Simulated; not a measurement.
Geometry optimisation, UKS PBE-D4/STO-3G.

input.yaml

```yaml
crystal:
  periodic: [false, false, false]
  atoms:
    - { symbol: C, position_ang: [-1.4828, -1.9075, -0.4427] }
    - { symbol: C, position_ang: [-0.5681, -0.9788, -0.7407] }
    - { symbol: C, position_ang: [-0.02, 0.1061, 0.1571] }
    - { symbol: "N", position_ang: [-0.5405, 0.1293, 1.5085] }
    - { symbol: Si, position_ang: [1.938, -0.0428, 0.3481] }
    - { symbol: Si, position_ang: [-0.1039, 1.8911, -0.6098] }
    - { symbol: H, position_ang: [-2.0044, -1.904, 0.5105] }
    - { symbol: H, position_ang: [-1.8122, -2.5675, -1.2083] }
    - { symbol: H, position_ang: [-0.1338, -1.0161, -1.7029] }
    - { symbol: H, position_ang: [-0.72817, -2.18469, 0.29337] }
    - { symbol: H, position_ang: [-1.6309, 0.2599, 1.4355] }
    - { symbol: H, position_ang: [2.617, -0.0514, -0.9511] }
    - { symbol: H, position_ang: [2.4642, 1.0887, 1.1734] }
    - { symbol: H, position_ang: [2.2326, -1.3112, 1.0598] }
    - { symbol: H, position_ang: [-1.5411, 2.2199, -0.768] }
    - { symbol: H, position_ang: [0.535, 2.9557, 0.2596] }
    - { symbol: H, position_ang: [0.5249, 1.9216, -1.9642] }
magnetization:
  spin_polarized: true
basis:
  gaussian: { orbitals: STO-3G }
hamiltonian:
  xc: pbe
  dispersion: d4
relax:
  f_tol: 0.02
  max_steps: 50
output:
  orbitals: {}
```

Launched with:

```bash
$ dft run input.yaml --threads 1 --pin off --max-ram 2048MiB --backend cpu --events-out ev --progress --plain --runs-dir out
```

Task: Where does it end, and by what steps?

Result: The forces met the threshold. Limits of this set-up: minimal basis. After 16 steps the energy has fallen by 3.808 eV; H11 moved furthest, 0.90 Å. The start is strongly strained (largest force component 9 eV/Å).

```json
{"step": "0", "energy less start (eV)": "0.0000", "largest force component (eV/Å)": "9.247", "accepted": "yes"}
{"step": "1", "energy less start (eV)": "-2.6108", "largest force component (eV/Å)": "3.935", "accepted": "yes"}
{"step": "2", "energy less start (eV)": "-3.5008", "largest force component (eV/Å)": "1.045", "accepted": "yes"}
{"step": "3", "energy less start (eV)": "-3.6387", "largest force component (eV/Å)": "0.743", "accepted": "yes"}
{"step": "4", "energy less start (eV)": "-3.7031", "largest force component (eV/Å)": "1.234", "accepted": "yes"}
{"step": "5", "energy less start (eV)": "-3.7586", "largest force component (eV/Å)": "0.587", "accepted": "yes"}
{"step": "6", "energy less start (eV)": "-3.7792", "largest force component (eV/Å)": "0.302", "accepted": "yes"}
{"step": "7", "energy less start (eV)": "-3.8007", "largest force component (eV/Å)": "0.154", "accepted": "yes"}
{"step": "8", "energy less start (eV)": "-3.8050", "largest force component (eV/Å)": "0.091", "accepted": "yes"}
{"step": "9", "energy less start (eV)": "-3.8063", "largest force component (eV/Å)": "0.043", "accepted": "yes"}
{"step": "10", "energy less start (eV)": "-3.8070", "largest force component (eV/Å)": "0.027", "accepted": "yes"}
{"step": "11", "energy less start (eV)": "-3.8074", "largest force component (eV/Å)": "0.032", "accepted": "yes"}
{"step": "12", "energy less start (eV)": "-3.8076", "largest force component (eV/Å)": "0.030", "accepted": "yes"}
{"step": "13", "energy less start (eV)": "-3.8078", "largest force component (eV/Å)": "0.022", "accepted": "yes"}
{"step": "14", "energy less start (eV)": "-3.8080", "largest force component (eV/Å)": "0.030", "accepted": "yes"}
{"step": "15", "energy less start (eV)": "-3.8081", "largest force component (eV/Å)": "0.021", "accepted": "yes"}
{"step": "16", "energy less start (eV)": "-3.8081", "largest force component (eV/Å)": "0.009", "accepted": "yes"}
```

```xyz
17
Properties=species:S:1:pos:R:3
C -1.464 -1.884 -0.338
C -0.407 -0.877 -0.751
C 0.096 0.201 0.152
N -0.409 0.384 1.558
Si 1.984 -0.020 0.409
Si -0.218 1.908 -0.663
H -2.386 -1.385 0.034
H -1.747 -2.529 -1.191
H 0.037 -0.964 -1.758
H -1.112 -2.548 0.484
H -1.120 -0.445 1.654
H 2.644 -0.077 -0.888
H 2.524 1.099 1.165
H 2.218 -1.266 1.122
H -1.652 2.124 -0.767
H 0.390 2.964 0.132
H 0.369 1.922 -1.996
```

Whether the end is a true minimum wasn't checked by a vibrational analysis.

Run time: 3.5 min on 1 thread of Arm Neoverse N1, on a shared host, peak memory 0.17 GiB.
